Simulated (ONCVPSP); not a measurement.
**U: one change to an ONCV potential, before and after**

U (Z = 92), optimised norm-conserving Vanderbilt (ONCV), made with ONCVPSP 4.0.1 (PBEsol, scalar-relativistic). Core [Xe] 4f14, reference 5d10 5f3 6s2 6p6 6d1 (charge +2). Waves: 6s: rc 1.80 bohr, ncon 4, nbas 8, qcut 4.7 1/bohr, 2 projectors, debl 1.1 Ha; 6p: rc 2.60 bohr, ncon 3, nbas 7, qcut 6.5 1/bohr, 2 projectors, debl 0.7 Ha; 5d+6d: rc 1.20 bohr, ncon 4, nbas 9, qcut 10.3 1/bohr, 2 projectors; 5f: rc 1.75 bohr, ncon 3, nbas 7, qcut 10.3 1/bohr, 2 projectors, debl 2.5 Ha. Local part: polynomial inside 0.95 bohr (lpopt 5, dvloc0 0 Ha). Core correction: Teter function fitted to the true core (icmod 2), fcfact 0.45.

In the s channel the program set the typed energies aside and used -2.243, 0.250 Ha. In the p channel the program set the typed energies aside and used -1.334, 0.250 Ha.

Change: local potential polynomial inside 0.95 bohr (lpopt 5, dvloc0 7 Ha).

Cutoffs: the cutoffs (Ha) at which the residual kinetic energy of the hardest occupied pseudo-wave falls to 1 and 0.1 mHa per electron; they do not see the model core or the augmentation charge, which bear on the density cutoff. Errors are all-electron minus pseudo energies relative to the spin-unpolarised reference configuration.

What does the change do?

The potential gets neither clearly harder nor softer (43 Ha and 52 Ha → 43 Ha and 52 Ha); both files keep a bound ghost (p, s); the errors of the 4 common tests hardly move.

| quantity | base | changed |
| --- | --- | --- |
| cutoff, loose | 43 Ha | 43 Ha |
| cutoff, tight | 52 Ha | 52 Ha |
| bound ghosts | s, p | s, p |
| GHOST(+) flags under 300 eV | s at 138.5 eV | none |
| error for 5d10 5f3 6s2 6p6 6d1 7s2, meV [ΔE -18.78 eV] | +10.0 | +9.8 |
| error for 5d10 5f3 6s2 6p6 6d1 7s1, meV [ΔE -12.03 eV] | +6.2 | +6.1 |
| error for 5d10 5f3 6s2 6p6 6d0, meV [ΔE 18.11 eV] | -6.1 | -6.1 |
| error for 5d10 5f3 6s2 6p6 6d0 7s2, meV [ΔE -13.35 eV] | +7.4 | +7.3 |
| s: phases at 1.82 bohr within 0.05 rad from the reference energy up to (Ha; the scan ends near 5) | 2.5 | 2.7 |
| p: phases at 2.64 bohr within 0.05 rad from the reference energy up to (Ha; the scan ends near 5) | 4.0 | 4.3 |
| d: phases at 1.21 bohr within 0.05 rad from the reference energy up to (Ha; the scan ends near 5) | to the end of the scan | to the end of the scan |
| f: phases at 1.78 bohr within 0.05 rad from the reference energy up to (Ha; the scan ends near 5) | to the end of the scan | 4.4 |
| rms error of d²Exc/dni dnj with the model core, mHa | 0.96 | 0.96 |

 A true bound ghost makes a file unfit for plane-wave use even where its test errors are small: the radial tests pick states by their node count and pass the ghost by.

The phases are scanned on a grid, which can step over a narrow ghost, so a range of agreement may be shorter than given.

Cost: of two timed runs behind this, the shorter needed 10 s of wall time and the longer 11 s, on one thread (processor not recorded).
